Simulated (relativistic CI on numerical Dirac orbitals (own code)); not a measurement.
## Electric-dipole lines of Ds93+

Method of calculation: Dirac-Coulomb-Breit CI, orbitals from a KLI potential per configuration, model QED (radiative potential, 1s self-energy scaled to tabulated hydrogen-like ionisation energies), unscaled Slater integrals (own radial code, finite nucleus).

Configurations in the expansion (outside the closed core [Ne]): 3s²3p⁵, 3s²3p⁴3d, 3s3p⁶, 3s3p⁵3d, 3s3p⁴3d², 3p⁶3d, 3s²3p⁴4s, 3s²3p³3d4p, 3s²3p⁴4p, 3s3p⁴3d4s, 3s²3p⁴4d, 3p⁶4s, 3s²3p⁴4f, 3s3p⁵4s, 3p⁶4p, 3s3p⁵4p, 3p⁵3d4p, 3s3p⁵4d, 3s²3p⁴5s, 3s²3p³4s4p, 3s3p⁵4f, 3s²3p⁴5p, 3s²3p⁴5d, 3s²3p⁴5f, 3s²3p⁴5g, 3s3p⁴4s², 3s²3p⁴6s, 3s²3p⁴6p, 3s²3p³3d², 3s²3p²3d³, 3s3p³3d³, 3s²3p²3d²4s, 3s²3p²3d²4p, 3s²3p²3d²4d, 3p⁵3d², 3p⁴3d³, 3p⁴3d²4s, 3p⁴3d²4p, 3p⁴3d²4d, 3s²3p³3d4s, 3s3p³3d²4s, 3s²3p²3d4s², 3s²3p²3d4s4p, 3s²3p²3d4s4d, 3p⁵3d4s, 3p⁴3d4s², 3p⁴3d4s4p, 3p⁴3d4s4d, 3s²3p³4s², 3s3p³3d4s², 3s²3p²4s²4p, 3s²3p²4s²4d, 3s²3p³4p², 3s²3p²3d4p², 3s3p³3d4p², 3s²3p²4s4p², 3s²3p²4p³, 3s²3p²4p²4d. Double excitations out of closed p, d and f shells are left out; levels of such configurations are missing from the list, as are those of other unlisted configurations, and high levels can miss mixing partners. These lack a partner that the ground configuration has and come out too high: 3s²3p⁴4f, 3s3p⁵4p, 3s3p⁵4d, 3s²3p⁴5s, 3s3p⁵4f.

| λ vac (Å) | Lower | Upper | A (s⁻¹) | E lower (Ry) | E upper (Ry) |
| --- | --- | --- | --- | --- | --- |
| 3.8955 | 3s²3p³3d² ²G°7/2 [8] | 3s²3p²3d³ ²F5/2 [149] | 2.63e+14 | 61.066 | 294.992 |
| 3.9001 | 3s²3p³3d² ⁴G°9/2 [19] | 3s²3p²3d³ ⁴D7/2 [254] | 1.49e+14 | 95.868 | 329.522 |
| 3.9093 | 3s²3p³3d² ²G°9/2 [30] | 3s²3p²3d³ ²F7/2 [280] | 2.71e+14 | 100.790 | 333.890 |
| 3.9110 | 3s²3p³3d² ²H°11/2 [21] | 3s²3p²3d³ ²G9/2 [261] | 2.61e+14 | 97.976 | 330.975 |
| 3.9136 | 3s²3p⁴3d ²F7/2 [4] | 3s²3p³3d² ²D°5/2 [94] | 2.79e+14 | 30.122 | 262.968 |
| 3.9185 | 3s²3p⁴3d ²D3/2 [2] | 3s²3p³3d² ⁴P°1/2 [90] | 2.95e+14 | 29.212 | 261.767 |
| 3.9229 | 3s²3p⁴3d ⁴F9/2 [13] | 3s²3p³3d² ⁴D°7/2 [161] | 2.35e+14 | 65.468 | 297.759 |
| 3.9258 | 3s²3p⁴3d ⁴D5/2 [3] | 3s²3p³3d² ⁴D°3/2 [92] | 2.03e+14 | 30.056 | 262.176 |
| 3.9275 | 3s²3p⁴3d ²D3/2 [6] | 3s²3p³3d² ²D°3/2 [96] | 2.70e+14 | 32.771 | 264.795 |
| 3.9308 | 3s²3p³3d² ²G°9/2 [30] | 3s²3p²3d³ ²G9/2 [273] | 2.21e+14 | 100.790 | 332.615 |
| 3.9332 | 3s²3p⁴3d ²F7/2 [12] | 3s²3p³3d² ²D°5/2 [159] | 2.16e+14 | 65.340 | 297.027 |
| 3.9332 | 3s²3p³3d² ²H°11/2 [21] | 3s²3p²3d³ ²H11/2 [255] | 2.92e+14 | 97.976 | 329.659 |
| 3.9348 | 3s²3p³3d² ²P°3/2 [11] | 3s²3p²3d³ ²D3/2 [156] | 2.12e+14 | 64.461 | 296.050 |
| 3.9364 | 3s²3p⁵ ²P°3/2 [1] | 3s²3p⁴3d ²P1/2 [69] | 3.25e+14 | 0.000 | 231.499 |
| 3.9438 | 3s²3p⁴3d ²F7/2 [4] | 3s²3p³3d² ²F°7/2 [88] | 2.21e+14 | 30.122 | 261.183 |
| 3.9459 | 3s²3p⁴3d ⁴D5/2 [3] | 3s²3p³3d² ²D°5/2 [87] | 1.12e+14 | 30.056 | 260.995 |
| 3.9525 | 3s²3p⁴3d ²D5/2 [17] | 3s²3p³3d² ²F°7/2 [168] | 1.65e+14 | 70.503 | 301.057 |
| 3.9526 | 3s²3p⁴3d ⁴F9/2 [13] | 3s²3p³3d² ²G°9/2 [155] | 1.11e+14 | 65.468 | 296.016 |
| 3.9527 | 3s²3p⁴3d ²F7/2 [12] | 3s²3p³3d² ²F°7/2 [154] | 1.35e+14 | 65.340 | 295.882 |
| 3.9616 | 3s²3p⁴3d ²D5/2 [15] | 3s²3p³3d² ²F°7/2 [163] | 1.40e+14 | 69.184 | 299.211 |
| 3.9680 | 3s²3p⁵ ²P°3/2 [1] | 3s²3p⁴3d ²D3/2 [68] | 1.29e+14 | 0.000 | 229.655 |
| 3.9738 | 3s²3p⁴3d ⁴F9/2 [13] | 3s²3p³3d² ²H°11/2 [146] | 1.19e+14 | 65.468 | 294.786 |
| 3.9738 | 3s²3p³3d² ²G°7/2 [8] | 3s²3p²3d³ ²G7/2 [127] | 2.28e+14 | 61.066 | 290.383 |
| 3.9776 | 3s²3p⁵ ²P°3/2 [1] | 3s²3p⁴3d ²D5/2 [67] | 1.25e+14 | 0.000 | 229.102 |
| 3.9783 | 3s²3p⁴3d ²F7/2 [12] | 3s²3p³3d² ⁴F°9/2 [142] | 8.53e+13 | 65.340 | 294.401 |
| 3.9857 | 3s²3p³3d² ²F°5/2 [9] | 3s²3p²3d³ ⁴F5/2 [122] | 1.41e+14 | 61.070 | 289.707 |
| 4.0406 | 3s²3p⁴3d ²D3/2 [2] | 3s²3p³3d² ⁴G°5/2 [77] | 6.33e+13 | 29.212 | 254.742 |
| 4.0503 | 3s²3p⁴3d ⁴D5/2 [3] | 3s²3p³3d² ⁴H°7/2 [78] | 5.41e+13 | 30.056 | 255.043 |
| 12.895 | 3s²3p⁴3d ²F7/2 [4] | 3s²3p³3d² ²G°9/2 [30] | 5.61e+12 | 30.122 | 100.790 |
| 12.925 | 3s²3p⁵ ²P°3/2 [1] | 3s²3p⁴3d ²D5/2 [17] | 6.51e+12 | 0.000 | 70.503 |

Terms are leading LS components. Brackets give the number of a level in order of energy, since labels repeat. The list gives strong lines, with weight on those to low levels, without lines whose two gauges differ by over a factor of 2.5, among the lowest 400 of 10106 levels, so that lines to higher ones, which can be the strongest, are missing. Levels whose partners in the same complex of configurations lie outside the list can be far off, and so can their lines. Rates are taken at the computed energies, electric ones in the length gauge.

At this charge energies of transitions that change n are usually good to better than 1 %, and those within a shell (Δn = 0) to a few per cent.

LS names give the leading component of a level, which can be under half, so a name can repeat, a term be missing and a line seem to break the LS rules.

The calculation behind this needed 13 s of wall time on one thread of Arm Neoverse V2. The host was shared with other jobs, which can slow a run.
